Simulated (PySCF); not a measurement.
C6H14O2Si.
Numbering: `[CH3:1][O:2][SiH:3]([O:4][CH3:5])[CH:6]1[CH2:7][CH2:8][CH2:9]1` (hydrogens: H10, H11, H12 on C1; H13 on Si3; H14, H15, H16 on C5; H17 on C6; H18, H19 on C7; H20, H21 on C8; H22, H23 on C9)

Computed, not measured: PBE0-D3(BJ)/def2-SVP geometry optimisation, gas phase (PySCF).

Q: List the bond lengths, angles and torsions at this level.

A: 
```json
{"bond": "C1–O2, O4–C5", "length (pm)": "139.8"}
{"bond": "O2–Si3", "length (pm)": "165.5"}
{"bond": "Si3–O4", "length (pm)": "166.6"}
{"bond": "Si3–C6", "length (pm)": "186.0"}
{"bond": "C6–C7, C6–C9", "length (pm)": "155.3"}
{"bond": "C7–C8, C8–C9", "length (pm)": "153.9"}
{"bond": "C1–H10 and 5 like bonds", "length (pm)": "110.4"}
{"bond": "Si3–H13", "length (pm)": "150.0"}
{"bond": "C6–H17", "length (pm)": "110.4"}
{"bond": "C7–H18, C9–H23", "length (pm)": "110.1"}
{"bond": "C7–H19, C9–H22", "length (pm)": "110.0"}
{"bond": "C8–H20", "length (pm)": "110.1"}
{"bond": "C8–H21", "length (pm)": "110.1"}
```

Bonds in one row agree within 1 pm and their mean is given. A selection of angles:
```json
{"angle": "C1–O2–Si3", "degrees": "125.0"}
{"angle": "O2–Si3–O4", "degrees": "106.4"}
{"angle": "O2–Si3–C6", "degrees": "105.6"}
{"angle": "O4–Si3–C6", "degrees": "112.5"}
{"angle": "Si3–C6–C7", "degrees": "119.0"}
{"angle": "Si3–C6–C9", "degrees": "117.1"}
{"angle": "C7–C6–C9", "degrees": "87.9"}
{"angle": "C6–C7–C8", "degrees": "88.7"}
{"angle": "C7–C8–C9", "degrees": "88.9"}
```

Torsions: C1–O2–Si3–O4 -54° (synclinal); O2–Si3–O4–C5 172° (antiperiplanar); O2–Si3–C6–C7 -46° (synclinal); Si3–C6–C7–C8 138° (anticlinal); C6–C7–C8–C9 -18° (synperiplanar); C7–C8–C9–C6 18° (synperiplanar); Si3–C6–C9–C8 -140° (anticlinal). The mirror-image conformer, all signs reversed, is as good.

Si3 (oxygen-bound silicon) is distorted tetrahedral (angles from 105.6° to 113.4°). The 4-membered ring C6–C7–C8–C9 has internal angles of 87.9° to 88.9° (sum 354°, against 360° for a flat polygon); it is puckered, 0.12 Å rms from its mean plane, widest ring torsion 18°. O2 (silyl ether oxygen) is bent (angle 125.0°). Of the pairs four or more bonds apart, O2···H18 is among the closest relative to their van der Waals radii: 2.74 Å, 101 % of the sum of Bondi's values.

Point group: C1 (no symmetry element, even within 0.4 Å). Stationary, but not proved a minimum. One conformer, not necessarily the lowest.

Cost: the PBE0-D3(BJ)/def2-SVP geometry optimisation behind this (23 atoms in its input) took 4.7 min of wall time on one thread of Arm Neoverse V1, with a peak memory of 0.91 GiB. The host was shared, so the time is rough.
